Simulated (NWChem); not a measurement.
|  | SMILES | formula | geometry optimised at |
|---|---|---|---|
| A | O[Si](O)(F)F | SiH2O2F2 | PBE0/def2-SVP |
| B | [CH3][Al]([F])[SH] | CH4AlFS | PBE0/def2-SVP |
| C | NC=C=C[SiH3] | C3H7NSi | PBE0/def2-SVP |
| D | C/C([SiH3])=C/F | C3H7FSi | PBE0/def2-SVP |

Question: Rank by dipole moment, lowest first, as NWChem gives it at OLYP/6-31G*. Flexible species stand in one conformer each, which need not be the lowest.

Answer: A (0.33 D), D (1.58 D), C (2.34 D), B (2.84 D)
